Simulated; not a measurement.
All-electron atom: U73+ in [Ar] 3d1. Calculated with a radial shooting solver on a logarithmic mesh with Libxc functionals: scalar-relativistic Kohn-Sham, SCAN, spin-polarised, spherical densities, finite nucleus; open shells are filled with parallel spins first (spin-orbit coupling, left out, can overturn this in heavy ions); meta-GGA in the generalised Kohn-Sham scheme; Fermi nuclear charge, rms radius 5.8571 fm.

Unscreened Slater integrals over Kohn-Sham orbitals (eV). They are taken over the spin-up orbitals.

\begin{tabular}{lr}
integral & value \\ \hline
F0(3d,3d) & 193.95 \\
F2(3d,3d) & 100.58 \\
F4(3d,3d) & 65.157 \\
F0(3d,3p) & 180.17 \\
F2(3d,3p) & 86.314 \\
G1(3d,3p) & 91.107 \\
G3(3d,3p) & 61.392 \\
F0(3d,3s) & 181.41 \\
G2(3d,3s) & 74.257 \\
F0(3d,2p) & 244.69 \\
F2(3d,2p) & 75.092 \\
G1(3d,2p) & 71.435 \\
G3(3d,2p) & 41.137 \\
F0(3p,3p) & 172.49 \\
F2(3p,3p) & 85.767 \\
F0(3p,3s) & 173.13 \\
G1(3p,3s) & 112.64 \\
F0(3p,2p) & 228.74 \\
F2(3p,2p) & 59.078 \\
G0(3p,2p) & 23.996 \\
G2(3p,2p) & 26.515 \\
F0(3s,3s) & 174.20 \\
F0(3s,2p) & 227.24 \\
G1(3s,2p) & 24.194 \\
F0(2p,2p) & 469.01 \\
F2(2p,2p) & 220.35 \\
\end{tabular}

Derived for the open shells (J is the average intra-shell exchange parameter used in DFT+U). 3d: Racah B = F2/49 - 5 F4/441 = 1.314 eV, C = 35 F4/441 = 5.171 eV, C/B = 3.94, F4/F2 = 0.648, J = (F2 + F4)/14 = 11.84 eV.

Run time: the run behind this took 0.18 s of wall time on one thread (processor not recorded).
